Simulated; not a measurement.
The multiplicity was assumed; other spin states weren't computed. def2 core potentials replace the inner electrons of W. The geometry has C4h symmetry (within 0.05 Å) and had no frequency check at the DFT level, so a distortion to lower symmetry isn't ruled out.

Species: C28H48N12W2 with the pieces (SMILES) C1CN=C2[N-]CCCN2C1 (charge 0, multiplicity 1).

The numbers are results of an electronic-structure code with PBE-D3(BJ)/def2-SVP, not measurements. No frequencies were computed at this level.

Input:
```yaml
crystal:
  periodic: [false, false, false]
  atoms:
    - { symbol: W, position_ang: [-0.005047, 0.030615, 1.174076] }
    - { symbol: W, position_ang: [-0.00796, -0.014976, -1.219656] }
    - { symbol: C, position_ang: [4.155748, 0.267756, 2.40281] }
    - { symbol: C, position_ang: [2.762642, -0.336661, 2.382045] }
    - { symbol: N, position_ang: [2.085489, -0.119713, 1.150599] }
    - { symbol: C, position_ang: [2.776827, -0.029867, -0.018254] }
    - { symbol: N, position_ang: [2.053688, -0.023046, -1.188539] }
    - { symbol: C, position_ang: [2.812204, -0.044774, -2.410025] }
    - { symbol: C, position_ang: [4.173946, 0.614307, -2.301117] }
    - { symbol: C, position_ang: [4.933049, -0.108166, -1.227786] }
    - { symbol: N, position_ang: [4.19006, 0.00058, 0.024823] }
    - { symbol: C, position_ang: [4.901535, -0.314359, 1.234116] }
    - { symbol: H, position_ang: [4.140226, 1.313675, 2.308785] }
    - { symbol: H, position_ang: [4.708773, 0.008407, 3.327382] }
    - { symbol: H, position_ang: [2.835871, -1.408563, 2.586224] }
    - { symbol: H, position_ang: [2.140383, 0.094534, 3.184] }
    - { symbol: H, position_ang: [2.17347, 0.44638, -3.147476] }
    - { symbol: H, position_ang: [2.92298, -1.128988, -2.771719] }
    - { symbol: H, position_ang: [4.052793, 1.663411, -2.075955] }
    - { symbol: H, position_ang: [4.732354, 0.533888, -3.273661] }
    - { symbol: H, position_ang: [5.873016, 0.34501, -1.073223] }
    - { symbol: H, position_ang: [5.077823, -1.138855, -1.493632] }
    - { symbol: H, position_ang: [5.908681, 0.08014, 1.121244] }
    - { symbol: H, position_ang: [4.976851, -1.387858, 1.325584] }
    - { symbol: C, position_ang: [-0.234797, 4.162851, 2.395546] }
    - { symbol: C, position_ang: [0.344839, 2.724508, 2.359652] }
    - { symbol: N, position_ang: [0.091636, 2.109913, 1.12311] }
    - { symbol: C, position_ang: [0.07121, 2.729831, -0.008515] }
    - { symbol: N, position_ang: [0.010928, 2.067787, -1.162476] }
    - { symbol: C, position_ang: [0.062462, 2.811526, -2.427061] }
    - { symbol: C, position_ang: [-0.604983, 4.188768, -2.317547] }
    - { symbol: C, position_ang: [0.127911, 4.939717, -1.209256] }
    - { symbol: N, position_ang: [0.021072, 4.146254, 0.001064] }
    - { symbol: C, position_ang: [0.330942, 4.885536, 1.203439] }
    - { symbol: H, position_ang: [-1.343782, 4.11269, 2.304367] }
    - { symbol: H, position_ang: [0.005995, 4.719896, 3.329791] }
    - { symbol: H, position_ang: [1.417181, 2.862498, 2.605931] }
    - { symbol: H, position_ang: [-0.095038, 2.157174, 3.179894] }
    - { symbol: H, position_ang: [-0.452609, 2.222227, -3.179041] }
    - { symbol: H, position_ang: [1.099891, 2.943782, -2.748266] }
    - { symbol: H, position_ang: [-1.6349, 4.034028, -2.058154] }
    - { symbol: H, position_ang: [-0.493241, 4.723465, -3.299538] }
    - { symbol: H, position_ang: [-0.351576, 5.905504, -1.02292] }
    - { symbol: H, position_ang: [1.176838, 5.13594, -1.511611] }
    - { symbol: H, position_ang: [-0.091236, 5.917187, 1.136551] }
    - { symbol: H, position_ang: [1.424372, 4.966991, 1.340216] }
    - { symbol: C, position_ang: [-4.15179, -0.257284, 2.450739] }
    - { symbol: C, position_ang: [-2.758213, 0.334002, 2.36692] }
    - { symbol: N, position_ang: [-2.105493, 0.100416, 1.132354] }
    - { symbol: C, position_ang: [-2.75192, 0.071369, -0.032562] }
    - { symbol: N, position_ang: [-2.132607, 0.010133, -1.139537] }
    - { symbol: C, position_ang: [-2.787483, 0.058923, -2.438157] }
    - { symbol: C, position_ang: [-4.148834, -0.61525, -2.331073] }
    - { symbol: C, position_ang: [-4.928398, 0.118291, -1.231622] }
    - { symbol: N, position_ang: [-4.173187, 0.040202, 0.013401] }
    - { symbol: C, position_ang: [-4.883506, 0.309951, 1.231558] }
    - { symbol: H, position_ang: [-4.163883, -1.32274, 2.341943] }
    - { symbol: H, position_ang: [-4.704622, 0.004775, 3.317405] }
    - { symbol: H, position_ang: [-2.821375, 1.414977, 2.608176] }
    - { symbol: H, position_ang: [-2.160863, -0.146345, 3.201631] }
    - { symbol: H, position_ang: [-2.159101, -0.468387, -3.171279] }
    - { symbol: H, position_ang: [-2.973741, 1.127024, -2.737734] }
    - { symbol: H, position_ang: [-4.06781, -1.65078, -2.033801] }
    - { symbol: H, position_ang: [-4.721816, -0.472133, -3.264552] }
    - { symbol: H, position_ang: [-5.870665, -0.350801, -1.078674] }
    - { symbol: H, position_ang: [-5.072376, 1.182792, -1.454847] }
    - { symbol: H, position_ang: [-5.882367, -0.069925, 1.138777] }
    - { symbol: H, position_ang: [-5.010095, 1.440389, 1.30852] }
    - { symbol: C, position_ang: [0.259871, -4.168868, 2.39928] }
    - { symbol: C, position_ang: [-0.288925, -2.739619, 2.37882] }
    - { symbol: N, position_ang: [-0.074935, -2.092, 1.128775] }
    - { symbol: C, position_ang: [-0.101408, -2.776148, 0.01179] }
    - { symbol: N, position_ang: [-0.053446, -2.059972, -1.140032] }
    - { symbol: C, position_ang: [-0.067178, -2.811346, -2.415897] }
    - { symbol: C, position_ang: [0.596109, -4.169037, -2.371866] }
    - { symbol: C, position_ang: [-0.170145, -4.899273, -1.223298] }
    - { symbol: N, position_ang: [0.014612, -4.140827, 0.038917] }
    - { symbol: C, position_ang: [-0.283776, -4.907386, 1.215833] }
    - { symbol: H, position_ang: [1.327902, -4.123668, 2.302494] }
    - { symbol: H, position_ang: [-0.007604, -4.707978, 3.317192] }
    - { symbol: H, position_ang: [-1.406471, -2.846197, 2.595702] }
    - { symbol: H, position_ang: [0.115382, -2.170943, 3.176238] }
    - { symbol: H, position_ang: [0.477603, -2.179705, -3.164026] }
    - { symbol: H, position_ang: [-1.122043, -2.903459, -2.741325] }
    - { symbol: H, position_ang: [1.642589, -4.027562, -2.100521] }
    - { symbol: H, position_ang: [0.521884, -4.739016, -3.288351] }
    - { symbol: H, position_ang: [0.368434, -5.908301, -1.036401] }
    - { symbol: H, position_ang: [-1.164529, -5.093677, -1.489535] }
    - { symbol: H, position_ang: [0.100869, -5.850923, 1.124329] }
    - { symbol: H, position_ang: [-1.403856, -4.992955, 1.31899] }
basis:
  gaussian: { orbitals: def2-svp }
hamiltonian:
  xc: pbe
  dispersion: d3bj
relax:
  max_steps: 150
  f_tol: 0.02
scf:
  lower_state_search: light
```

Output:

```
[...]
relax step   6: F+E_penalty+E_count = -51270.12971641 eV  Δ(F+E_penalty+E_count) = -1.058e-2 eV  max|allowed force component| = 3.732e-2 eV/Å  Δτ_max = 0.0482 Å  (38 SCF iters, accepted)
these checks for a lower state are left out or cut short: starts, cluster_reference, orbital_swaps, neighbouring_geometries, increment
9886 factors; their error is unknown
mean field -51266.00173768 eV, -1883.9908145156 hartree, gradient 1.4e-5 eV, S^2 0.000000; 0 other end points of the search recorded, 0 dependent functions left out
reference -51266.00183380 eV, -1883.9908180481 hartree; 164, 164 occupied and 700, 700 virtual orbitals, 9886 factors
relax step   7: F+E_penalty+E_count = -51270.13284000 eV  Δ(F+E_penalty+E_count) = -3.124e-3 eV  max|allowed force component| = 5.311e-3 eV/Å  Δτ_max = 0.0268 Å  (38 SCF iters, accepted)
these checks for a lower state are left out or cut short: starts, cluster_reference, orbital_swaps, neighbouring_geometries, increment
9886 factors; their error is unknown
mean field evaluation 96: about -51266.0043 eV, gradient 1.1e0 eV
mean field -51266.00680452 eV, -1883.9910007186 hartree, gradient 1.4e-5 eV, S^2 0.000000; 0 other end points of the search recorded, 0 dependent functions left out
reference -51266.00690071 eV, -1883.9910042536 hartree; 164, 164 occupied and 700, 700 virtual orbitals, 9886 factors
relax step   8: F+E_penalty+E_count = -51270.13683980 eV  Δ(F+E_penalty+E_count) = -4.000e-3 eV  max|allowed force component| = 2.195e-2 eV/Å  Δτ_max = 0.0872 Å  (38 SCF iters, accepted)
these checks for a lower state are left out or cut short: starts, cluster_reference, orbital_swaps, neighbouring_geometries, increment
9886 factors; their error is unknown
mean field -51266.00690769 eV, -1883.9910045102 hartree, gradient 2.6e-5 eV, S^2 0.000000; 0 other end points of the search recorded, 0 dependent functions left out
reference -51266.00700388 eV, -1883.9910080451 hartree; 164, 164 occupied and 700, 700 virtual orbitals, 9886 factors
relax step   9: F+E_penalty+E_count = -51270.13799399 eV  Δ(F+E_penalty+E_count) = -1.154e-3 eV  max|allowed force component| = 1.772e-2 eV/Å  Δτ_max = 0.0410 Å  (38 SCF iters, accepted)
these checks for a lower state are left out or cut short: starts, cluster_reference, orbital_swaps, neighbouring_geometries, increment
9886 factors; their error is unknown
mean field -51266.00703077 eV, -1883.9910090332 hartree, gradient 1.3e-5 eV, S^2 0.000000; 0 other end points of the search recorded, 0 dependent functions left out
reference -51266.00712695 eV, -1883.9910125678 hartree; 164, 164 occupied and 700, 700 virtual orbitals, 9886 factors
relax step  10: F+E_penalty+E_count = -51270.13837560 eV  Δ(F+E_penalty+E_count) = -3.816e-4 eV  max|allowed force component| = 3.357e-2 eV/Å  Δτ_max = 0.0398 Å  (39 SCF iters, accepted)
these checks for a lower state are left out or cut short: starts, cluster_reference, orbital_swaps, neighbouring_geometries, increment
9886 factors; their error is unknown
mean field -51266.00773835 eV, -1883.9910350364 hartree, gradient 1.3e-5 eV, S^2 0.000000; 0 other end points of the search recorded, 0 dependent functions left out
reference -51266.00783452 eV, -1883.9910385706 hartree; 164, 164 occupied and 700, 700 virtual orbitals, 9886 factors
relax step  11: F+E_penalty+E_count = -51270.13865147 eV  Δ(F+E_penalty+E_count) = -2.759e-4 eV  max|allowed force component| = 2.174e-2 eV/Å  Δτ_max = 0.0089 Å  (40 SCF iters, accepted)
these checks for a lower state are left out or cut short: starts, cluster_reference, orbital_swaps, neighbouring_geometries, increment
9886 factors; their error is unknown
mean field evaluation 128: about -51266.0077 eV, gradient 1.2e-5 eV
mean field -51266.00773570 eV, -1883.9910349389 hartree, gradient 1.2e-5 eV, S^2 0.000000; 0 other end points of the search recorded, 0 dependent functions left out
reference -51266.00783186 eV, -1883.9910384728 hartree; 164, 164 occupied and 700, 700 virtual orbitals, 9886 factors
relax step  12: F+E_penalty+E_count = -51270.13879799 eV  Δ(F+E_penalty+E_count) = -1.465e-4 eV  max|allowed force component| = 9.534e-4 eV/Å  Δτ_max = 0.0029 Å  (41 SCF iters, accepted)
9886 factors; their error is unknown
mean field evaluation 160: about -51266.0077 eV, gradient 1.2e-4 eV
mean field -51266.00773570 eV, -1883.9910349389 hartree, gradient 1.2e-5 eV, S^2 0.000000; 2 other end points of the search recorded, 0 dependent functions left out
reference -51266.00783186 eV, -1883.9910384728 hartree; 164, 164 occupied and 700, 700 virtual orbitals, 9886 factors
Total energy: -51270.13889415 eV, -1884.1428522119 hartree
Atom 0 at     0.001914     0.002404     1.090097 Å, force    -0.000249     0.000179     0.000758 eV/Å
Atom 1 at     0.000094     0.003915    -1.084251 Å, force    -0.000369     0.000110    -0.000953 eV/Å
Atom 2 at     4.238302     0.402868     2.409798 Å, force     0.000345     0.000153    -0.000187 eV/Å
Atom 3 at     2.835253    -0.196598     2.430914 Å, force     0.000083    -0.000143     0.000536 eV/Å
Atom 4 at     2.147194    -0.057802     1.157069 Å, force    -0.000088     0.000163    -0.000013 eV/Å
Atom 5 at     2.848743    -0.060346     0.000667 Å, force     0.000439    -0.000616    -0.000100 eV/Å
Atom 6 at     2.145455    -0.056937    -1.154708 Å, force    -0.000525     0.000347     0.000028 eV/Å
Atom 7 at     2.831423    -0.196410    -2.429651 Å, force    -0.000156    -0.000578    -0.000038 eV/Å
Atom 8 at     4.235668     0.400413    -2.410839 Å, force     0.000149     0.000248     0.000226 eV/Å
Atom 9 at     4.991125    -0.196584    -1.230755 Å, force    -0.000018    -0.000322     0.000225 eV/Å
Atom 10 at     4.255172     0.019078    -0.000384 Å, force     0.000038     0.000887    -0.000032 eV/Å
Atom 11 at     4.993231    -0.193795     1.229223 Å, force    -0.000345    -0.000424    -0.000081 eV/Å
Atom 12 at     4.174190     1.505109     2.287966 Å, force     0.000382    -0.000096    -0.000119 eV/Å
Atom 13 at     4.776013     0.192604     3.357026 Å, force     0.000163    -0.000005    -0.000051 eV/Å
Atom 14 at     2.907063    -1.276126     2.719410 Å, force     0.000043     0.000203    -0.000126 eV/Å
Atom 15 at     2.222382     0.289601     3.222795 Å, force     0.000043     0.000266    -0.000341 eV/Å
Atom 16 at     2.218207     0.291082    -3.220470 Å, force    -0.000091     0.000229     0.000287 eV/Å
Atom 17 at     2.900799    -1.276005    -2.718502 Å, force    -0.000113     0.000301     0.000022 eV/Å
Atom 18 at     4.174011     1.502891    -2.289878 Å, force     0.000135    -0.000165     0.000067 eV/Å
Atom 19 at     4.771630     0.188190    -3.358633 Å, force    -0.000121     0.000403     0.000085 eV/Å
Atom 20 at     5.991308     0.276495    -1.118615 Å, force    -0.000030     0.000130    -0.000129 eV/Å
Atom 21 at     5.177521    -1.287789    -1.417479 Å, force     0.000114    -0.000173    -0.000134 eV/Å
Atom 22 at     5.992346     0.281141     1.115236 Å, force     0.000073    -0.000161    -0.000118 eV/Å
Atom 23 at     5.182040    -1.284421     1.416907 Å, force     0.000119    -0.000282    -0.000044 eV/Å
Atom 24 at    -0.395638     4.237199     2.416437 Å, force    -0.000249     0.000575    -0.000257 eV/Å
Atom 25 at     0.202361     2.833500     2.435230 Å, force     0.000061     0.000245     0.000207 eV/Å
Atom 26 at     0.062670     2.147592     1.160312 Å, force    -0.000176    -0.000115     0.000056 eV/Å
Atom 27 at     0.065594     2.850930     0.004990 Å, force    -0.000115     0.000423     0.000234 eV/Å
Atom 28 at     0.061439     2.149448    -1.151481 Å, force    -0.000544    -0.000621     0.000346 eV/Å
Atom 29 at     0.201281     2.837286    -2.425386 Å, force     0.000475    -0.000163     0.000153 eV/Å
Atom 30 at    -0.394042     4.242135    -2.404265 Å, force    -0.000277     0.000194     0.000161 eV/Å
Atom 31 at     0.203873     4.995061    -1.223044 Å, force     0.000086    -0.000364     0.000112 eV/Å
Atom 32 at    -0.012834     4.257455     0.006163 Å, force     0.000166    -0.000277    -0.000113 eV/Å
Atom 33 at     0.201492     4.993289     1.236855 Å, force     0.000271    -0.000400     0.000044 eV/Å
Atom 34 at    -1.497974     4.174487     2.294781 Å, force    -0.000049     0.000243    -0.000045 eV/Å
Atom 35 at    -0.184560     4.773231     3.364431 Å, force     0.000111     0.000182     0.000099 eV/Å
Atom 36 at     1.282019     2.903781     2.723648 Å, force    -0.000396    -0.000158    -0.000040 eV/Å
Atom 37 at    -0.284361     2.219893     3.226224 Å, force    -0.000063    -0.000036    -0.000401 eV/Å
Atom 38 at    -0.287062     2.225845    -3.217051 Å, force    -0.000054    -0.000235     0.000276 eV/Å
Atom 39 at     1.280887     2.906004    -2.714360 Å, force    -0.000352    -0.000226    -0.000085 eV/Å
Atom 40 at    -1.496567     4.181525    -2.283253 Å, force     0.000020    -0.000041     0.000021 eV/Å
Atom 41 at    -0.181363     4.779333    -3.351252 Å, force    -0.000293     0.000041    -0.000004 eV/Å
Atom 42 at    -0.267947     5.995655    -1.109383 Å, force    -0.000217     0.000186    -0.000066 eV/Å
Atom 43 at     1.295328     5.180341    -1.409435 Å, force     0.000186     0.000081    -0.000016 eV/Å
Atom 44 at    -0.272232     5.993168     1.124655 Å, force     0.000010     0.000332    -0.000138 eV/Å
Atom 45 at     1.292432     5.180421     1.424395 Å, force     0.000389     0.000119    -0.000089 eV/Å
Atom 46 at    -4.233192    -0.395211     2.416592 Å, force    -0.000331     0.000003    -0.000092 eV/Å
Atom 47 at    -2.828921     0.201475     2.436069 Å, force    -0.000060    -0.000104     0.000034 eV/Å
Atom 48 at    -2.143277     0.063360     1.160815 Å, force     0.000137    -0.000217    -0.000060 eV/Å
Atom 49 at    -2.846781     0.068433     0.005596 Å, force    -0.000314    -0.000353     0.000243 eV/Å
Atom 50 at    -2.145431     0.065691    -1.150964 Å, force     0.000386    -0.000352    -0.000019 eV/Å
Atom 51 at    -2.833437     0.207734    -2.424544 Å, force     0.000263    -0.000009     0.000315 eV/Å
Atom 52 at    -4.238363    -0.387441    -2.404080 Å, force    -0.000112    -0.000154     0.000037 eV/Å
Atom 53 at    -4.991074     0.209037    -1.221998 Å, force     0.000230     0.000097     0.000011 eV/Å
Atom 54 at    -4.253357    -0.009249     0.006861 Å, force     0.000664    -0.000060    -0.000542 eV/Å
Atom 55 at    -4.988852     0.204221     1.237894 Å, force     0.000488     0.000322     0.000309 eV/Å
Atom 56 at    -4.171590    -1.497452     2.293494 Å, force    -0.000165     0.000123    -0.000262 eV/Å
Atom 57 at    -4.768911    -0.184858     3.364929 Å, force    -0.000001     0.000042     0.000060 eV/Å
Atom 58 at    -2.898164     1.280704     2.726275 Å, force    -0.000042    -0.000029     0.000067 eV/Å
Atom 59 at    -2.215600    -0.287092     3.226137 Å, force     0.000028    -0.000230    -0.000129 eV/Å
Atom 60 at    -2.222153    -0.279414    -3.217059 Å, force     0.000041    -0.000316     0.000125 eV/Å
Atom 61 at    -2.902031     1.287801    -2.711770 Å, force     0.000104    -0.000068    -0.000068 eV/Å
Atom 62 at    -4.177845    -1.490138    -2.284561 Å, force    -0.000039     0.000189     0.000110 eV/Å
Atom 63 at    -4.775695    -0.173445    -3.350697 Å, force     0.000149    -0.000251    -0.000036 eV/Å
Atom 64 at    -5.991710    -0.262834    -1.108833 Å, force    -0.000073    -0.000170     0.000048 eV/Å
Atom 65 at    -5.176298     1.300739    -1.407019 Å, force     0.000018     0.000105     0.000017 eV/Å
Atom 66 at    -5.989213    -0.268356     1.125198 Å, force    -0.000243    -0.000084    -0.000174 eV/Å
Atom 67 at    -5.174873     1.295109     1.426871 Å, force    -0.000079     0.000211    -0.000102 eV/Å
Atom 68 at     0.402207    -4.234398     2.409942 Å, force    -0.000110    -0.000294    -0.000096 eV/Å
Atom 69 at    -0.195372    -2.830539     2.431817 Å, force    -0.000021    -0.000034     0.000246 eV/Å
Atom 70 at    -0.058344    -2.142874     1.157536 Å, force    -0.000183    -0.000160    -0.000286 eV/Å
Atom 71 at    -0.063076    -2.844615     0.001242 Å, force    -0.000135     0.000047    -0.000046 eV/Å
Atom 72 at    -0.061082    -2.141469    -1.154240 Å, force     0.000001     0.000595     0.000483 eV/Å
Atom 73 at    -0.202690    -2.827593    -2.428873 Å, force    -0.000092     0.000170     0.000095 eV/Å
Atom 74 at     0.393695    -4.232037    -2.410641 Å, force    -0.000117    -0.000229     0.000071 eV/Å
Atom 75 at    -0.202076    -4.987104    -1.229690 Å, force    -0.000306     0.000246    -0.000095 eV/Å
Atom 76 at     0.015637    -4.251119     0.000306 Å, force     0.000262     0.000209    -0.000005 eV/Å
Atom 77 at    -0.197123    -4.988627     1.230268 Å, force    -0.000267     0.000294     0.000082 eV/Å
Atom 78 at     1.504363    -4.171896     2.286554 Å, force    -0.000064    -0.000191    -0.000303 eV/Å
Atom 79 at     0.192539    -4.771704     3.357532 Å, force    -0.000077    -0.000069     0.000066 eV/Å
Atom 80 at    -1.274411    -2.900871     2.722463 Å, force     0.000134    -0.000101     0.000013 eV/Å
Atom 81 at     0.293221    -2.218100     3.222566 Å, force     0.000089    -0.000104    -0.000235 eV/Å
Atom 82 at     0.283870    -2.214647    -3.220479 Å, force     0.000153    -0.000132     0.000253 eV/Å
Atom 83 at    -1.282733    -2.896653    -2.716092 Å, force     0.000295     0.000123    -0.000195 eV/Å
Atom 84 at     1.496346    -4.170735    -2.291100 Å, force    -0.000139    -0.000117     0.000137 eV/Å
Atom 85 at     0.180096    -4.768094    -3.358073 Å, force     0.000286     0.000229     0.000028 eV/Å
Atom 86 at     0.270634    -5.987528    -1.118129 Å, force     0.000203     0.000056     0.000126 eV/Å
Atom 87 at    -1.293636    -5.172957    -1.414950 Å, force     0.000039     0.000008    -0.000027 eV/Å
Atom 88 at     0.275996    -5.988556     1.115947 Å, force     0.000034     0.000082    -0.000279 eV/Å
Atom 89 at    -1.287860    -5.175562     1.419247 Å, force    -0.000044     0.000037    -0.000145 eV/Å
Dipole moment:     0.000491     0.000611     0.000901 e Å
```

Cost: roughly 50 core-minutes.
